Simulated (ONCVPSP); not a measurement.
**francium (Fr): what ONCVPSP 4.0.1 does with a changed input**

Command:

```bash
oncvpsp.x < Fr.dat > Fr.out
```

Input:

```
# ATOM AND REFERENCE CONFIGURATION
# atsym  z   nc   nv     iexc    psfile
  Fr 87.00   13    2  -001012      upf
#
#   n    l    f
    1    0    2.00
    2    0    2.00
    2    1    6.00
    3    0    2.00
    3    1    6.00
    3    2   10.00
    4    0    2.00
    4    1    6.00
    4    2   10.00
    4    3   14.00
    5    0    2.00
    5    1    6.00
    5    2   10.00
    6    0    2.00
    6    1    6.00
#
# PSEUDOPOTENTIAL AND OPTIMIZATION
# lmax
    2
#
#   l,   rc,      ep,       ncon, nbas, qcut
    0    2.50    0.00    4    3    5.00
    1    2.65    0.00    4    7    4.90
    2    2.70    0.17    4    8    3.70
#
# LOCAL POTENTIAL
# lloc, lpopt,  rc(5),   dvloc0
    4    4    1.90    1.00
#
# VANDERBILT-KLEINMAN-BYLANDER PROJECTORs
# l, nproj, debl
    0    3    2.40
    1    1    0.80
    2    2    3.00
#
# MODEL CORE CHARGE
# icmod, fcfact, rcfact
    0    0.00    0.00
#
# LOG DERIVATIVE ANALYSIS
# epsh1, epsh2, depsh
   -3.00    5.00    0.02
#
# OUTPUT GRID
# rlmax, drl
    6.00    0.01
#
# TEST CONFIGURATIONS
# ncnf
    4
# nvcnf
#   n    l    f
    3
    6    0    2.00
    6    1    6.00
    7    0    1.00
#
    3
    6    0    2.00
    6    1    6.00
    7    0    0.50
#
    3
    6    0    2.00
    6    1    6.00
    7    1    1.00
#
    3
    6    0    2.00
    6    1    5.00
    7    0    1.00
#
```

This is an input that runs to its end, with one change: nbas of l = 0 set to 3.

How does the run end?

The program refuses the input: "test_data: must have ncon+2 <= nbas <= ncon+5, l= 0".

```
ONCVPSP  (Optimized Norm-Conservinng Vanderbilt PSeudopotential)
scalar-relativistic version 4.0.1

test_data: must have ncon+2 <= nbas <= ncon+5, l=   0
ERROR: test_data found   1 ERROR; stopping
```
